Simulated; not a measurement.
Input (wB97X-V/def2-TZVP):

Input:
```yaml
crystal:
  periodic: [false, false, false]
  atoms:
    - {symbol: Bi, position_ang: [0.20241205, 0.09192565, 0.07165577]}
    - {symbol: F, position_ang: [-1.09530629, 0.66388195, -1.26837122]}
    - {symbol: F, position_ang: [-0.77138265, -1.51164069, 0.60754579]}
basis:
  gaussian:
    orbitals: def2-TZVP
hamiltonian:
  xc: {name: wB97X-V}
total_charge: 1
relax: {f_tol: 0.003, max_steps: 100}
```

End of the output:

```
these checks for a lower state are left out or cut short: starts, cluster_reference, orbital_swaps, neighbouring_geometries, increment
integrals: 0.05 GiB planned
706 factors; their error is unknown
integrals: 0.08 GiB planned
184 factors; integrals over basis functions are off by at most 8.4e-6 eV
mean field: 0.43 GiB planned
mean field -11266.80654680 eV, -414.0475036792 hartree, gradient 8.5e-6 eV, S^2 0.000000; 0 other end points of the search recorded, 0 dependent functions left out
the calculation of the forces begins
reference -11266.80654546 eV, -414.0475036298 hartree; 20, 20 occupied and 92, 92 virtual orbitals, 706 factors
relax step   2: F+E_penalty+E_count = -11266.80654680 eV  Δ(F+E_penalty+E_count) = -1.024e-2 eV  max|allowed force component| = 1.221e-1 eV/Å  Δτ_max = 0.0213 Å  (34 SCF iters, accepted)
these checks for a lower state are left out or cut short: starts, cluster_reference, orbital_swaps, neighbouring_geometries, increment
integrals: 0.05 GiB planned
706 factors; their error is unknown
integrals: 0.08 GiB planned
184 factors; integrals over basis functions are off by at most 8.4e-6 eV
mean field: 0.43 GiB planned
mean field evaluation 32: about -11266.8069 eV, gradient 1.1e-5 eV
mean field -11266.80685313 eV, -414.0475149367 hartree, gradient 1.1e-5 eV, S^2 0.000000; 0 other end points of the search recorded, 0 dependent functions left out
the calculation of the forces begins
reference -11266.80685179 eV, -414.0475148872 hartree; 20, 20 occupied and 92, 92 virtual orbitals, 706 factors
relax step   3: F+E_penalty+E_count = -11266.80685313 eV  Δ(F+E_penalty+E_count) = -3.063e-4 eV  max|allowed force component| = 7.737e-3 eV/Å  Δτ_max = 0.0042 Å  (35 SCF iters, accepted)
these checks for a lower state are left out or cut short: starts, cluster_reference, orbital_swaps, neighbouring_geometries, increment
integrals: 0.05 GiB planned
706 factors; their error is unknown
integrals: 0.08 GiB planned
184 factors; integrals over basis functions are off by at most 8.4e-6 eV
mean field: 0.43 GiB planned
mean field -11266.80685958 eV, -414.0475151735 hartree, gradient 1.1e-5 eV, S^2 0.000000; 0 other end points of the search recorded, 0 dependent functions left out
the calculation of the forces begins
reference -11266.80685823 eV, -414.0475151239 hartree; 20, 20 occupied and 92, 92 virtual orbitals, 706 factors
relax step   4: F+E_penalty+E_count = -11266.80685958 eV  Δ(F+E_penalty+E_count) = -6.442e-6 eV  max|allowed force component| = 5.473e-5 eV/Å  Δτ_max = 0.0011 Å  (35 SCF iters, accepted)
integrals: 0.05 GiB planned
706 factors; their error is unknown
integrals: 0.08 GiB planned
184 factors; integrals over basis functions are off by at most 8.4e-6 eV
mean field: 0.43 GiB planned
mean field evaluation 64: about -11266.8069 eV, gradient 4.6e-5 eV
mean field -11266.80685958 eV, -414.0475151735 hartree, gradient 1.1e-5 eV, S^2 0.000000; 1 other end points of the search recorded, 0 dependent functions left out
the calculation of the forces begins
reference -11266.80685823 eV, -414.0475151239 hartree; 20, 20 occupied and 92, 92 virtual orbitals, 706 factors
Total energy: -11266.80685823 eV, -414.0475151239 hartree
Atom 0 at     0.200113     0.090882     0.070842 Å, force     0.000003     0.000001     0.000001 eV/Å
Atom 1 at    -1.091710     0.647971    -1.253795 Å, force     0.000006    -0.000055     0.000046 eV/Å
Atom 2 at    -0.772680    -1.494686     0.593783 Å, force    -0.000010     0.000053    -0.000047 eV/Å
Dipole moment:     0.793096     0.360186     0.280764 e Å
```
